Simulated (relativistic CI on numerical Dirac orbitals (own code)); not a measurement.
Radial parameters of Ds106+

Method of calculation: Dirac-Coulomb-Breit CI, separate exchange-only KLI orbitals for each configuration, model QED, unscaled Slater integrals (own radial code, finite nucleus).

Slater integrals F^k, G^k are unscaled and averaged over j, outside the closed core 1s2; ζ comes from projecting the Hamiltonian with its Breit term on Σ l·s of the shell.

- 2s.2p: G^1(2s,2p) = 2.5969e+06, ζ(2p) = 5.6307e+07 cm⁻¹; <r>(2s) = 0.0404, <r^2>(2s) = 0.002005, <r>(2p) = 0.03935, <r^2>(2p) = 0.001951 (bohr units).
- 2p2: F^2(2p,2p) = 2.2534e+06, ζ(2p) = 5.6314e+07 cm⁻¹; <r>(2p) = 0.03937, <r^2>(2p) = 0.001953 (bohr units).
- 2p.3s: ζ(2p) = 5.6741e+07, G^1(2p,3s) = 283640 cm⁻¹; <r>(2p) = 0.03929, <r^2>(2p) = 0.001945, <r>(3s) = 0.09918, <r^2>(3s) = 0.01141 (bohr units).

Averages of the first 10 configurations, taken without configuration mixing, which lowers the lowest level and can move excited configurations by several eV; other configurations of the list can lie among them:

```csv
Configuration,Parity,States,Average energy above the lowest level (eV)
2s2,even,1,17.1
2s.2p,odd,12,7311.6
2p2,even,15,14719.5
2p.3s,odd,12,37429.2
2p.3p,even,36,39600.7
2s.3s,even,4,30057.3
2s.3p,odd,12,32243.8
2s.3d,even,20,33721.2
2s.4s,even,4,40019.8
2s.4p,odd,12,40918.0
```

Timing: the calculation behind this took 0.45 s (wall time) on one thread (processor not recorded).
